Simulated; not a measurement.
The numbers below are computed, except where a source is named.
All-electron atom: Pt in [Xe] 4f14 5d9 6s1.

Code: a radial shooting solver on a logarithmic mesh with Libxc functionals. Model: scalar-relativistic Kohn-Sham, PBE, spin-polarised, spherical densities, point nucleus; open shells are filled with parallel spins first (spin-orbit coupling, left out, can overturn this in heavy ions).

Energy parts (hartree):
| part | energy |
|---|---|
| total | -18413.5333 |
| kinetic | 20541.7636 |
| electron-nucleus | -45763.8846 |
| Hartree | 7162.7850 |
| exchange-correlation | -354.1973 |

Orbitals (lengths in bohr, moments of r in powers of bohr; <r^-3> diverges for s and p1/2; r(90%) holds 90 % of the orbital's charge):
1s up: occ. 1; eigenvalue (hartree) -2882.588; r(90%) 0.0313; <r> 0.01714
1s down: occ. 1; eigenvalue (hartree) -2882.587; r(90%) 0.0313; <r> 0.01714
2s up: occ. 1; eigenvalue (hartree) -506.3843; r(90%) 0.112; <r> 0.07234
2s down: occ. 1; eigenvalue (hartree) -506.3819; r(90%) 0.112; <r> 0.07234
2p up: occ. 3; eigenvalue (hartree) -438.7874; <r^-3> 24240; r(90%) 0.106; <r> 0.06523
2p down: occ. 3; eigenvalue (hartree) -438.7855; <r^-3> 24240; r(90%) 0.106; <r> 0.06523
3s up: occ. 1; eigenvalue (hartree) -118.9445; r(90%) 0.274; <r> 0.1871
3s down: occ. 1; eigenvalue (hartree) -118.9434; r(90%) 0.274; <r> 0.1871
3p up: occ. 3; eigenvalue (hartree) -99.26340; <r^-3> 5518; r(90%) 0.281; <r> 0.1882
3p down: occ. 3; eigenvalue (hartree) -99.26222; <r^-3> 5518; r(90%) 0.281; <r> 0.1882
3d up: occ. 5; eigenvalue (hartree) -77.94257; <r^-3> 690.2; r(90%) 0.264; <r> 0.1704
3d down: occ. 5; eigenvalue (hartree) -77.94078; <r^-3> 690.2; r(90%) 0.264; <r> 0.1704
4s up: occ. 1; eigenvalue (hartree) -25.55895; r(90%) 0.595; <r> 0.4150
4s down: occ. 1; eigenvalue (hartree) -25.55641; r(90%) 0.595; <r> 0.4150
4p up: occ. 3; eigenvalue (hartree) -19.10608; <r^-3> 1318; r(90%) 0.641; <r> 0.4419
4p down: occ. 3; eigenvalue (hartree) -19.10362; <r^-3> 1318; r(90%) 0.641; <r> 0.4419
4d up: occ. 5; eigenvalue (hartree) -11.27496; <r^-3> 143.6; r(90%) 0.699; <r> 0.4682
4d down: occ. 5; eigenvalue (hartree) -11.27207; <r^-3> 143.6; r(90%) 0.699; <r> 0.4682
5s up: occ. 1; eigenvalue (hartree) -3.74751; r(90%) 1.36; <r> 0.9531
5s down: occ. 1; eigenvalue (hartree) -3.73120; r(90%) 1.36; <r> 0.9518
4f up: occ. 7; eigenvalue (hartree) -2.57496; <r^-3> 27.13; r(90%) 0.834; <r> 0.5164
4f down: occ. 7; eigenvalue (hartree) -2.57082; <r^-3> 27.15; r(90%) 0.833; <r> 0.5159
5p up: occ. 3; eigenvalue (hartree) -2.06670; <r^-3> 214.8; r(90%) 1.61; <r> 1.106
5p down: occ. 3; eigenvalue (hartree) -2.04553; <r^-3> 216.1; r(90%) 1.60; <r> 1.103
5d up: occ. 5; eigenvalue (hartree) -0.23920; <r^-3> 11.33; r(90%) 2.72; <r> 1.703
6s up: occ. 1; eigenvalue (hartree) -0.22370; r(90%) 4.37; <r> 2.902
5d down: occ. 4; eigenvalue (hartree) -0.20653; <r^-3> 11.55; r(90%) 2.71; <r> 1.695
6s down: occ. 0; eigenvalue (hartree) -0.18652; r(90%) 4.50; <r> 2.966
6p up: occ. 0; eigenvalue (hartree) -0.04003; <r^-3> 7.311; r(90%) 7.65; <r> 4.819

The highest occupied level is 5d down at -5.620 eV. The density falls to 0.001 e/bohr^3 at r = 4.35 bohr. For comparison, the ionisation energy in NIST's Atomic Spectra Database is 8.959 eV (measured). In exact Kohn-Sham theory the highest level is minus the ionisation energy, but local and semilocal functionals leave it too shallow, through self-interaction and a potential that decays too fast; potentials with the right tail come closer. Spin moment in Bohr magnetons: 2. Summed over all electrons, <r^2> = 61.21 bohr^2, which gives a Langevin (diamagnetic) susceptibility term of -48.5 x 10^-6 cm^3/mol.

Time and hardware: the calculation behind this needed 0.37 s (wall time) on one thread of Arm Neoverse V2. The host was shared, so the time is rough.
